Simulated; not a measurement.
The numbers below are computed, except where a source is named.
Q: Ionisation of neutral radon, [Rn], to Rn+, [Hg] 6p5, under several functionals. Scalar-relativistic Kohn-Sham, spin-polarised, spherical densities, finite nucleus; open shells are filled with parallel spins first (spin-orbit coupling, left out, can overturn this in heavy ions); a radial shooting solver on a logarithmic mesh with Libxc functionals. The NIST Atomic Spectra Database gives 10.749 eV (measured). Rank these functionals by the error of their Delta-SCF ionisation energy: LDA (Slater exchange, VWN5 correlation); r2SCAN; B86b exchange with PBE correlation; revPBE; AM05; PBEsol; SCAN; exchange-only LDA; Wu-Cohen GGA.

A: From best to worst: exchange-only LDA 10.533 eV (-0.216); revPBE 11.534 eV (+0.786); AM05 11.584 eV (+0.836); B86b exchange with PBE correlation 11.604 eV (+0.856); PBEsol 11.624 eV (+0.875); Wu-Cohen GGA 11.632 eV (+0.883); LDA (Slater exchange, VWN5 correlation) 11.810 eV (+1.062); SCAN 11.863 eV (+1.115); r2SCAN 11.867 eV (+1.119). Open shells are spherical and high-spin; term and fine-structure splittings are not resolved. Spin-orbit splitting is averaged out at the scalar-relativistic level.

Time and hardware: 18 timed runs behind this took 0.24 to 0.4 s of wall time each (median 0.3 s), on one thread (processor not recorded).
